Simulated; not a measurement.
Species: Si10H16, a single H-terminated adamantane-type silicon cage (charge 0, multiplicity 1).

Give a relaxed geometry from the program with PBE-D3(BJ)/def2-SVP.

the end point of this relaxation.
Z-matrix (Å, degrees):
```
Si
H 1 1.5114
Si 1 2.3554 2 109.61
H 3 1.5088 1 109.71 2 59.39
H 3 1.5088 4 108.23 1 119.68
Si 3 2.3554 4 109.71 5 119.68
H 6 1.5114 3 109.61 4 -59.39
Si 6 2.3554 7 109.61 3 120.00
H 8 1.5088 6 109.71 7 -59.39
H 8 1.5088 9 108.23 6 -119.68
Si 8 2.3554 9 109.71 10 -119.68
H 11 1.5114 8 109.61 9 59.39
Si 11 2.3554 12 109.61 8 -120.00
H 13 1.5088 11 109.71 12 59.39
H 13 1.5088 14 108.23 11 119.68
Si 13 2.3554 14 109.71 15 119.68
H 16 1.5114 13 109.61 14 -59.39
Si 16 2.3554 17 109.61 13 120.00
H 18 1.5088 16 109.71 17 59.39
H 18 1.5088 19 108.23 16 119.68
Si 1 2.3554 2 109.61 18 120.00
H 21 1.5088 1 109.71 2 59.39
H 21 1.5088 22 108.23 1 119.68
Si 16 2.3554 17 109.61 13 -120.00
H 24 1.5088 16 109.71 17 59.39
H 24 1.5088 25 108.23 16 119.68
```
